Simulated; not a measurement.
Harmonic frequencies (cm⁻¹) at PBE0-D4/def2-TZVP from the program: 142, 214, 227, 510, 601, 699, 764, 928, 946, 949, 987, 993, 1056, 1260, 1262, 1408, 1446, 1493, 1498, 2211, 2213, 2217, 3043, 3046, 3085, 3113, 3118.

(1) Which molecule is it?
A. `CC[SiH3]`
B. `C[SiH2]C`
C. `CO[SiH](N)F`
D. `O[SiH](Br)O[SiH3]`

## Answers

(1) A.

Wall times of runs on species here: PBE0-D4/def2-TZVP vibrational analysis (4 runs), 87 s to 3 min each. They ran on 2 to 4 threads of AMD EPYC 7B13 (where recorded). Some shared hosts; development build.
